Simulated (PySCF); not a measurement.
A mixed set of molecules. Theory: PySCF, TDDFT PBE0/def2-SVPD, vertical, gas phase, core orbitals frozen in the response. Geometries: GFN2-xTB; one conformer of each isolated species. Triplets are in the Tamm–Dancoff approximation. Ions are computed without counter-ions or solvent.

Question: Rank by computed HOMO energy, lowest first.
A. `O=CC1=COC=CC1=S`
B. `C=NC(=C)O[SiH2]C#N`
C. `N#CC1=C(Cl)[C@@H]1CCl`
D. `C=C(C)O[SiH2]SC`
E. `CC(C)(C)[SiH2][PH3+]`
F. `CC#CC1=NSC(C)=N1`

Answer: E (-12.48 eV), C (-8.06 eV), B (-7.33 eV), F (-6.95 eV), D (-6.80 eV), A (-6.44 eV).

| SMILES | HOMO (eV) | S1 (eV) | α (au) | first f ≥ 0.01 (nm) | gap (eV) | f (S1) | S1 mainly |
| --- | --- | --- | --- | --- | --- | --- | --- |
| CC(C)(C)[SiH2][PH3+] | -12.48 | 5.93 | 95.8 | 184 | 7.15 | 0.004 | H→L (98%) |
| N#CC1=C(Cl)[C@@H]1CCl | -8.06 | 5.05 | 93.2 | 245 | 5.72 | 0.153 | H→L (87%) |
| C=NC(=C)O[SiH2]C#N | -7.33 | 4.51 | 89.0 | 228 | 5.73 | 0.001 | H-1→L (97%) |
| CC#Cc1nsc(C)n1 | -6.95 | 4.89 | 107.9 | 253 | 5.52 | 0.201 | H→L (93%) |
| C=C(C)O[SiH2]SC | -6.80 | 5.25 | 99.3 | 193 | 6.67 | 0.002 | H→L (82%) |
| O=Cc1coccc1=S | -6.44 | 2.38 | 100.6 | 350 | 3.87 | 0.000 | H→L (99%) |

H and L stand for HOMO and LUMO.

- `CC(C)(C)[SiH2][PH3+]`: Löwdin shares by element: HOMO carbon 45% or more, silicon 20% (atoms not listed hold the other 35%); LUMO silicon 30%, phosphorus 30%, hydrogen 16% or more (atoms not listed hold the other 24%).
- `N#CC1=C(Cl)[C@@H]1CCl`: Löwdin shares by element: HOMO carbon 37% or more, chlorine 15% or more, nitrogen 13% (atoms not listed hold the other 35%); LUMO carbon 64% or more, nitrogen 18% (atoms not listed hold the other 18%).
- `C=NC(=C)O[SiH2]C#N`: Löwdin shares by element: HOMO carbon 69% or more, oxygen 12% (atoms not listed hold the other 19%); LUMO carbon 60% or more, nitrogen 20% or more (atoms not listed hold the other 20%).
- `CC#Cc1nsc(C)n1`: Löwdin shares by element: HOMO carbon 38% or more, sulfur 21%, nitrogen 14% or more (atoms not listed hold the other 27%); LUMO carbon 29% or more, nitrogen 22% or more, sulfur 21% (atoms not listed hold the other 28%).
- `C=C(C)O[SiH2]SC`: Löwdin shares by element: HOMO sulfur 53%, carbon 26% or more (atoms not listed hold the other 21%); LUMO sulfur 29%, silicon 23%, carbon 12% or more, hydrogen 7% or more (atoms not listed hold the other 29%).
- `O=Cc1coccc1=S`: Löwdin shares by element: HOMO sulfur 70%, carbon 11% or more, oxygen 5% or more; LUMO carbon 38% or more, sulfur 29%, oxygen 10% or more (atoms not listed hold the other 22%).

Time and hardware: 6 timed runs behind this (TDDFT PBE0/def2-SVPD; inputs of 11 to 20 atoms) took 25 to 86 s of wall time each (median 61 s), on one thread of various Arm Neoverse and Intel Xeon processors (where recorded). Some hosts were shared with other jobs, which can slow a run.
